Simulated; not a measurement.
An input meant for Te₂Mo⁺ (charge 1, doublet).

```yaml
crystal:
  periodic: [false, false, false]
  atoms:
    - {symbol: Mo, position_ang: [0.541043, 0.746931, -0.298776]}
    - {symbol: Te, position_ang: [-1.123297, -0.424175, -1.562176]}
    - {symbol: Te, position_ang: [-1.173297, -0.424175, -1.612176]}
basis:
  gaussian: {orbitals: def2-TZVPP}
total_charge: 1
magnetization: {spin_polarized: true, initial_magnetization: 1}
hamiltonian: {xc: {name: PBE0}}
scf: {omitted_lower_state_checks: [starts]}
```

```sh
$ dft run in.yaml --threads 4 --pin off --events-out ev --progress --plain --max-ram 3916MiB
```

Shortened log:

```
Functional definition: PBE0
1208 factors; their error is unknown
mean field evaluation 1: about 83602.2808 eV, gradient 2.8e2 eV
mean field evaluation 2: about 86102.8312 eV, gradient 5.2e2 eV
mean field evaluation 4: about 83939.2534 eV, gradient 2.9e2 eV
mean field evaluation 8: about 83415.1713 eV, gradient 1.0e1 eV
mean field evaluation 16: about 83408.5037 eV, gradient 2.2e-3 eV
a density is far from that of the atoms, so the factors are made again for it
1641 factors; integrals over basis functions are off by at most 1.5e-4 eV
mean field evaluation 32: about 83408.5025 eV, gradient 3.2e-4 eV
mean field 83408.50250619 eV, 3065.2059307887 hartree, gradient 3.1e-6 eV, S^2 3.121686; 0 other end points of the search recorded, 2 dependent functions left out
reference 83408.50247726 eV, 3065.2059297258 hartree; 31, 30 occupied and 123, 124 virtual orbitals, 1641 factors
Total energy: 83408.50247726 eV, 3065.2059297258 hartree
Checks for a lower state left out: starts
```

In this input one atom was put on top of another. The run converged. The result belongs to that input, not to the species as meant.

In the def2 sets Mo, Te take a core potential; there is no spin–orbit coupling. The charge 1 doublet is spin-contaminated (final ⟨S²⟩ up to 3.12, 0.75 for a pure state).

The run behind this (3 atoms in its input) took 35 s (wall time) on 4 threads of Arm Neoverse V1. The host was shared, so the time is rough. The program was a development build.
